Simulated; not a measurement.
All-electron atom: the mendelevium ion Md+ in [Rn] 5f13 7s1.

All-electron calculation, Dirac Kohn-Sham, PBE, spin-unpolarised, spherical densities, finite nucleus; open shells fill j = l - 1/2 first; Fermi nuclear charge, rms radius 5.89 fm (estimated from 0.836 A^(1/3) + 0.57 fm). Program: a radial shooting solver on a logarithmic mesh with Libxc functionals.

Energy parts (hartree):
total: -35810.9260
kinetic: 46423.0590
electron-nucleus: -94822.7113
Hartree: 13160.5846
exchange-correlation: -571.8583

Orbitals (lengths in bohr, moments of r in powers of bohr; r(max) is where P^2 peaks):
| orbital | occ. | eigenvalue (hartree) | <1/r> | <r^2> | r(max) | small-component weight |
|---|---|---|---|---|---|---|
| 1s1/2 | 2 | -5356.969 | 146.4 | 0.0001990 | 0.006778 | 1.59e-01 |
| 2s1/2 | 2 | -1038.039 | 37.89 | 0.002882 | 0.04183 | 3.82e-02 |
| 2p1/2 | 2 | -1005.953 | 37.99 | 0.001934 | 0.02891 | 3.85e-02 |
| 2p3/2 | 4 | -779.6396 | 25.42 | 0.003088 | 0.03909 | 3.11e-02 |
| 3s1/2 | 2 | -269.6712 | 13.61 | 0.01874 | 0.1188 | 1.33e-02 |
| 3p1/2 | 2 | -254.5945 | 13.55 | 0.01663 | 0.1092 | 1.33e-02 |
| 3p3/2 | 4 | -201.1905 | 10.21 | 0.02264 | 0.1292 | 1.11e-02 |
| 3d3/2 | 4 | -177.4603 | 10.11 | 0.01678 | 0.09855 | 1.10e-02 |
| 3d5/2 | 6 | -167.2801 | 9.509 | 0.01835 | 0.1037 | 1.05e-02 |
| 4s1/2 | 2 | -72.37048 | 5.839 | 0.08529 | 0.2633 | 5.00e-03 |
| 4p1/2 | 2 | -65.29785 | 5.736 | 0.08393 | 0.2583 | 4.91e-03 |
| 4p3/2 | 4 | -50.73632 | 4.593 | 0.1094 | 0.2959 | 4.07e-03 |
| 4d3/2 | 4 | -39.57842 | 4.421 | 0.1062 | 0.2824 | 3.85e-03 |
| 4d5/2 | 6 | -37.00816 | 4.209 | 0.1139 | 0.2927 | 3.66e-03 |
| 4f5/2 | 6 | -22.30440 | 3.973 | 0.1025 | 0.2438 | 3.31e-03 |
| 4f7/2 | 8 | -21.58617 | 3.894 | 0.1060 | 0.2482 | 3.23e-03 |
| 5s1/2 | 2 | -16.82289 | 2.655 | 0.3470 | 0.5346 | 1.75e-03 |
| 5p1/2 | 2 | -13.87508 | 2.545 | 0.3686 | 0.5446 | 1.65e-03 |
| 5p3/2 | 4 | -10.07445 | 2.105 | 0.4814 | 0.6191 | 1.32e-03 |
| 5d3/2 | 4 | -5.76111 | 1.885 | 0.5796 | 0.6539 | 1.10e-03 |
| 5d5/2 | 6 | -5.20134 | 1.798 | 0.6261 | 0.6771 | 1.03e-03 |
| 6s1/2 | 2 | -2.50662 | 1.096 | 1.702 | 1.121 | 4.18e-04 |
| 6p1/2 | 2 | -1.62980 | 0.9705 | 2.133 | 1.213 | 3.33e-04 |
| 6p3/2 | 4 | -1.05917 | 0.7734 | 3.150 | 1.439 | 2.22e-04 |
| 5f5/2 | 6 | -0.48912 | 1.266 | 1.412 | 0.7971 | 5.52e-04 |
| 5f7/2 | 7 | -0.41043 | 1.221 | 1.554 | 0.8147 | 5.18e-04 |
| 7s1/2 | 1 | -0.35534 | 0.3615 | 13.48 | 2.986 | 4.77e-05 |

The highest occupied level is 7s1/2 at -9.669 eV. The electron density at the nucleus is 1.328e+07 e/bohr^3. For comparison, the ionisation energy in NIST's Atomic Spectra Database is 12.4 eV (semi-empirical). In exact Kohn-Sham theory the highest level is minus the ionisation energy, but local and semilocal functionals leave it too shallow, through self-interaction and a potential that decays too fast; potentials with the right tail come closer. The density falls to 0.001 e/bohr^3 at r = 4.33 bohr. Summed over all electrons, <r^2> = 66.23 bohr^2, which gives a Langevin (diamagnetic) susceptibility term of -52.5 x 10^-6 cm^3/mol.

Beside tabulated values, note that spin-unpolarised runs miss the spin-polarisation part of the exchange energy of open shells.

The run behind this took 0.27 s on one thread (processor not recorded).
